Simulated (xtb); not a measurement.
Cl3Ga, charge +1, doublet, geometry from GFN2-xTB (such geometries of metal compounds can be far from the true shape) (a state made from the parent by changing its charge; the spin is typed, not shown lowest), atoms displaced at random by about 0.06 Å a coordinate; GFN2-xTB run with xtb 6.7.1.

A correct input:

The xtb input:
```
$ xtb mol.xyz --gfn 2 --chrg 1 --uhf 1 --opt --json

# file mol.xyz
4

Ga     0.03995222     0.08762906     0.00845312
Cl    -1.68963934    -1.10627605    -0.22880250
Cl     0.01814359     2.00881663    -0.70977605
Cl     1.59860016    -0.92956798     1.03056168
```

It converges to -14.48106 Eh.

Edit:
```diff
-$ xtb mol.xyz --gfn 2 --chrg 1 --uhf 1 --opt --json
+$ xtb mol.xyz --gfn 2 --chrg 1 --uhf 1 --opt --gnf2 --json
```

What happens when this is run?

An option is misspelt. The program ignores the option; the run is otherwise unchanged.

Edit:
```diff
-$ xtb mol.xyz --gfn 2 --chrg 1 --uhf 1 --opt --json
+$ xtb mol.xyz --gfn 3 --chrg 1 --uhf 1 --opt --json
```

What happens when this is run?

--gfn 3 names no method. The program accepts it and gives the same energy as the correct input, -14.48106 Eh, so here the slip does no harm.

Edit:
```diff
-$ xtb mol.xyz --gfn 2 --chrg 1 --uhf 1 --opt --json
+$ xtb mol.xyz --gfn 2 --chrg 1 --uhf 1 --opt --iterations 3 --json
```

Predict the outcome of the edited job.

--iterations 3 is too few SCF cycles. The run doesn't converge: `-1- scf: Self consistent charge iterator did not converge`.
